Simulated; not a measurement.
Reactions of F2MoO2 (`[O]=[Mo](=[O])([F])[F]`).

Calculated with an electronic-structure code (gas phase, PBE0-D4/def2-TZVP geometries, no zero-point term in ΔE). CBS: MP2 limit from def2 TZ/QZ plus the TZ coupled-cluster correction, frozen cores. This one scheme is used for every species. DFT in def2-TZVPP. B3LYP here is the variant with VWN-RPA as its local correlation; programs differ in this. Elements past krypton have def2 core potentials. For Mo outer-core shells are correlated without core-valence functions, which leaves a few kJ/mol of doubt a bond. Each species was taken in one conformer, which may not be the lowest.

```csv
reaction,CCSD(T)/def2-SVP (eV),ωB97X-V (eV),B3LYP-D4 (eV),MP2/CBS(def2) (eV)
`[O]=[Mo](=[O])([F])[F]` + HCl → `[O]=[Mo](=[O])([F])[Cl]` + H–F,0.03,0.06,-0.03,-0.34
`[O]=[Mo](=[O])([F])[F]` + CH₃OH → `C[O][Mo](=[O])(=[O])[F]` + H–F,0.02,0.14,0.05,-0.04
`[O]=[Mo](=[O])([F])[F]` + NH₃ → `[NH2][Mo](=[O])(=[O])[F]` + H–F,0.44,0.52,0.45,0.36
`[O]=[Mo](=[O])([F])[F]` + `CNC` → `C[N](C)[Mo](=[O])(=[O])[F]` + H–F,0.11,0.33,0.19,-0.04
`[O]=[Mo](=[O])([F])[F]` + CH₄ → `[CH3][Mo](=[O])(=[O])[F]` + H–F,1.43,1.42,1.39,1.24
`[O]=[Mo](=[O])([F])[F]` + H₂O → `[O]=[Mo](=[O])([OH])[F]` + H–F,0.22,0.26,0.23,0.19
```

(1) Give the CCSD(T)/CBS values in the same order. (Best estimate.)

Largest T1 diagnostic: 0.025, for `[O]=[Mo](=[O])([OH])[F]`.

Answers

(1) The calculation gave: -0.15, 0.00, 0.37, 0.05, 1.19, 0.19 eV.

Wall-clock times of runs on species here: PBE0-D4/def2-TZVP vibrational analysis (14 runs), 0.8 s to 2.7 min each. They ran on 2 to 4 threads of various AMD EPYC and Arm Neoverse processors (where recorded), plus one NVIDIA H100 GPU for one of the runs. Some shared hosts and GPUs; development build.
